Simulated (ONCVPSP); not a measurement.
## How hard is this americium (Am) ONCV potential?

* Element: americium (Am)
* Generator: ONCVPSP 4.0.1
* Type: optimised norm-conserving Vanderbilt (ONCV)
* Functional: LDA (Perdew-Wang 92)
* Relativity: scalar-relativistic
* Frozen core: [Xe] 4f14 5d10
* Valence charge: 17
* Reference configuration: 5f6.5 6s2 6p6 6d0.5 7s2
* Partial waves: 6s+7s: rc 2.45 bohr, ncon 3, nbas 6, qcut 5.5 1/bohr, 2 projectors; 6p: rc 2.90 bohr, ncon 4, nbas 8, qcut 5.1 1/bohr, 1 projector; 6d: rc 2.75 bohr, ncon 5, nbas 9, qcut 3.2 1/bohr, 2 projectors, debl 1.3 Ha; 5f: rc 1.75 bohr, ncon 4, nbas 9, qcut 11.2 1/bohr, 1 projector
* Local potential: polynomial inside 1.15 bohr (lpopt 1, dvloc0 6 Ha)
* Core correction: none

Problem. For each optimised wave give the share of its norm inside rc, the residual kinetic energy above qcut (Ha) and the cutoffs (Ha) for errors of 10, 1, 0.1 and 0.01 mHa per electron.

Solution.

```tsv
wave	norm inside rc	residual KE	10 mHa	1 mHa	0.1 mHa	0.01 mHa
6s	0.980	8.4e-07	6.7	9.6	11.6	13.3
7s	0.108	4.4e-07	3.3	8.8	11.2	13.0
6p	0.959	1.4e-08	4.3	5.7	6.8	7.8
6d	0.413	9.0e-04	3.6	5.1	9.6	29.2
d projector 2	0.144	4.5e-03	4.6	6.1	11.2	27.2
5f	0.806	8.6e-08	37.0	44.0	49.8	54.4
```

The occupied waves need 44 Ha and 50 Ha for 1 and 0.1 mHa. Note: no bound ghost flagged; GHOST(+) flagged for s at 2.86 eV. 1 of 4 tests not solved or not reliable.

Time and hardware: the ONCVPSP run behind this took 7.4 s (wall time) on one thread (processor not recorded).
